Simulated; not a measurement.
Mean bond length (Å) of eight silicon and germanium compounds: PBE-D3(BJ) beside PBE0-D3(BJ), computed with an electronic-structure code for isolated molecules in the bases named; differences from unrounded values. The eight are the first of their class met in an unordered collection, after screening for sound electronic states; none was chosen by its value. Each level has its own optimised geometry.

```csv
molecule,basis,PBE0-D3(BJ)
"Se(OH)(OSiH3) (H4O2SeSi), SMILES O[Se]O[SiH3]",def2-SVP,1.531
"CH₆ClFSi₂, SMILES F[Si@H](Cl)C[SiH3]",def2-SVP,1.559
"Si(H)(F)2(Et) (C2H6F2Si), SMILES CC[SiH](F)F",def2-SVP,1.361
"Cl₂H₆Si₃, SMILES [SiH3][Si]([SiH3])(Cl)Cl",def2-SVP,1.780
"C2H7FSi3, SMILES F[SiH2]C#C[SiH2][SiH3]",def2-SVP,1.608
"Si(H)(Et)(OH)2 (C2H8O2Si), SMILES CC[SiH](O)O",def2-SVP,1.304
"Si(CCH)(Cl)2(Me) (C3H4Cl2Si), SMILES C[Si](C#C)(Cl)Cl",def2-SVP,1.488
"CH₄ClFOSi₂, SMILES O=C([SiH2]F)[SiH2]Cl",def2-SVP,1.638
```

Task: Estimate the PBE-D3(BJ) values and say how PBE-D3(BJ) differs from PBE0-D3(BJ) over the set. (Estimate from the structure and the level; the computed values follow.)

Result: 
| molecule | PBE-D3(BJ) | difference |
|---|---|---|
| Se(OH)(OSiH3) (H4O2SeSi), SMILES O[Se]O[SiH3] | 1.550 | 0.019 |
| CH₆ClFSi₂, SMILES F[Si@H](Cl)C[SiH3] | 1.570 | 0.011 |
| Si(H)(F)2(Et) (C2H6F2Si), SMILES CC[SiH](F)F | 1.372 | 0.011 |
| Cl₂H₆Si₃, SMILES [SiH3][Si]([SiH3])(Cl)Cl | 1.791 | 0.011 |
| C2H7FSi3, SMILES F[SiH2]C#C[SiH2][SiH3] | 1.618 | 0.010 |
| Si(H)(Et)(OH)2 (C2H8O2Si), SMILES CC[SiH](O)O | 1.315 | 0.011 |
| Si(CCH)(Cl)2(Me) (C3H4Cl2Si), SMILES C[Si](C#C)(Cl)Cl | 1.498 | 0.010 |
| CH₄ClFOSi₂, SMILES O=C([SiH2]F)[SiH2]Cl | 1.652 | 0.014 |
PBE-D3(BJ) lies below PBE0-D3(BJ) in 0 and above it in 8 of the eight; the mean signed difference is 0.012 and the largest 0.019 Å.
